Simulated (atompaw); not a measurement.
# PBE PAW (atompaw) dataset for nitrogen, scalar-relativistic all-electron reference.

N, PAW, made with atompaw 4.2.0.5 (PBE, scalar-relativistic). Core [He], reference 2s2 2p2 (charge +1). Waves: 2s (bound): rc 1.25 bohr; 2s channel at -2.1 Ry: rc 1.25 bohr; 2p (bound): rc 1.25 bohr; 2p channel at 0.1 Ry: rc 1.25 bohr. Local part: bessel scheme, radius 0.95 bohr. Core correction: smooth core density matched at 1.05 bohr. Augmentation charge: gaussian compensation charge, radius 0.95 bohr; PAW radius 1.25 bohr; waves and projectors: custom rrkj vanderbiltortho.

(1) Estimate the cutoffs (Ry, on a coarse ladder) from which the occupation-weighted sum of valence levels, in a spherical-Bessel basis at the reference potential, stays within 10 and 1 mRy of its value at 400 Ry.

(2) What does a ghost test show?

(3) Is the overlap operator S = 1 + Σ q|β⟩⟨β| positive definite (Bessel basis up to 400 Ry)?

(4) Which valence shell sets the plane-wave cutoff?

## Answers

(1) 40 Ry and 50 Ry.

(2) No extra level below or beside the all-electron valence levels (s, p, d, f tested).

(3) Yes: its lowest eigenvalue is 0.58 (s channel).

(4) 2p: its level needs 45 Ry to come within 1 mRy, against 25 Ry for 2s.

Cost: the atompaw run behind this took 0.41 s on one thread (processor not recorded).
